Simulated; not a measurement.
H5GeSi, charge +1, singlet, geometry from GFN2-xTB (a state made from the parent by changing its charge). Base run: PBE0/aug-cc-pVDZ.

The program was given this input:
Input:
```yaml
crystal:
  periodic: [false, false, false]
  atoms:
    - {symbol: Si, position_ang: [1.62063548, -0.15901810, 0.00427908]}
    - {symbol: Ge, position_ang: [-0.75107188, 0.07330748, -0.00228940]}
    - {symbol: H, position_ang: [2.58556864, 0.94487267, -0.03013895]}
    - {symbol: H, position_ang: [2.36787530, -1.42079745, 0.05008119]}
    - {symbol: H, position_ang: [-1.25551104, -0.39040573, 1.32359348]}
    - {symbol: H, position_ang: [-1.06069868, 1.51834497, -0.22252707]}
    - {symbol: H, position_ang: [-1.29183100, -0.77160039, -1.10765491]}
basis:
  gaussian:
    orbitals: aug-cc-pVDZ
hamiltonian:
  xc: pbe0
total_charge: 1
```

Each row names what was changed in the base input (with any setting that the change needs).

```json
[
 {"change": "base", "ΔE vs base (mEh)": "0.000"},
 {"change": "final_grid = 14, 28, 59", "ΔE vs base (mEh)": "0.000"},
 {"change": "final_grid = 4, 8, 17", "ΔE vs base (mEh)": "0.034"},
 {"change": "lower_state_search = off", "ΔE vs base (mEh)": "0.000"},
 {"change": "lower_state_search = light", "ΔE vs base (mEh)": "0.000"},
 {"change": "accuracy = high", "ΔE vs base (mEh)": "-0.034"},
 {"change": "point_charge = charge:0.5 position_ang:-3.2137, 1.2499, -3.9884", "ΔE vs base (mEh)": "44.706"},
 {"change": "forces = on", "ΔE vs base (mEh)": "-0.032"},
 {"change": "nuclear_model = gaussian", "ΔE vs base (mEh)": "…"},
 {"change": "final_grid = 10, 20, 41", "ΔE vs base (mEh)": "0.000"},
 {"change": "final_grid = 6, 12, 29", "ΔE vs base (mEh)": "-0.001"}
]
```

### Question
What belongs in the gaps?

### Answer

- nuclear_model = gaussian, ΔE vs base (mEh): 8.901
